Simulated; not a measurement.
Values are calculated unless marked as measured or tabulated.
Question: Successive ionisation energies (eV) of one element, from differences of total energies of ions in their ground configurations, starting at charge 0: 4.120, 21.698, 31.031, 40.851, 53.552, 64.566, 75.828, 109.22, 124.06, 181.61, 203.02, 224.88, 247.18, 269.88, 299.29, 323.42, 347.91, 372.71, 397.76, 524.77, 552.87, 581.09. Code: a radial shooting solver on a logarithmic mesh with Libxc functionals. Model: scalar-relativistic Kohn-Sham, BLYP, spin-polarised, spherical densities, finite nucleus; open shells are filled with parallel spins first (spin-orbit coupling, left out, can overturn this in heavy ions); Fermi nuclear charge, rms radius 5.6951 fm. Which element is it?

Answer: Francium (Z = 87). The first species listed is Fr in [Rn] 7s1, the last Fr21+ in [Kr] 4d10 4f14 5s2 5p4.

Cost: 23 timed runs behind this took 0.27 to 0.35 s of wall time each (median 0.3 s), on one thread (processor not recorded).
